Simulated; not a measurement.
**C2H7GeIn: structure from calculated spectroscopic constants**

These gas-phase data were calculated for one isomer of C2H7GeIn at PBE-D3(BJ)/def2-SVP (harmonic, unscaled wavenumbers; equilibrium rotational constants with average atomic masses):

| Property | Result |
| --- | --- |
| rotational constants | 12.93, 0.627, 0.6073 GHz |
| all wavenumbers above 1500 cm⁻¹ | 3089, 3089, 3028, 2981, 2956, 2026, 2024 |
| dipole moment | 1.19 D (PBE0/def2-TZVPD) |

Candidates:

(1) `[CH3][GeH]([CH3])[In]`, a singlet
(2) `[CH3][GeH2][CH2][In]`, a singlet

**Question.** Which structure fits?

**Answer.** Candidate (2). 2 modes lie between 1900 and 2250 cm⁻¹, one for each Ge–H bond, while (1) has 1.

The same quantities for all candidates:

```
     rotational constants (GHz)               wavenumbers above 1500 cm⁻¹  dipole (D)  E above the lowest, PBE-D3(BJ)/def2-SVP (kcal/mol)
(1)       4.884, 0.8956, 0.8046  3081, 3081, 3075, 3074, 2972, 2971, 1935        1.74                                                 0.0
(2)        12.93, 0.627, 0.6073  3089, 3089, 3028, 2981, 2956, 2026, 2024        1.19                                                11.5
```

Each candidate is one conformer. Atoms past krypton carry core potentials. Programs: an electronic-structure code.

Cost: 6 timed runs behind this (inputs of 11 atoms) needed 30 s to 4.5 min of wall time each (median 52 s), on 2 threads of Intel Xeon at 2.5 GHz (Skylake/Cascade Lake). Launch command: `dft run input.yaml --threads 2 --pin off --max-ram 4350MiB --events-out events.jsonl --progress --plain --runs-dir runs`. The hosts were shared, so the times are rough. The program was a development build.
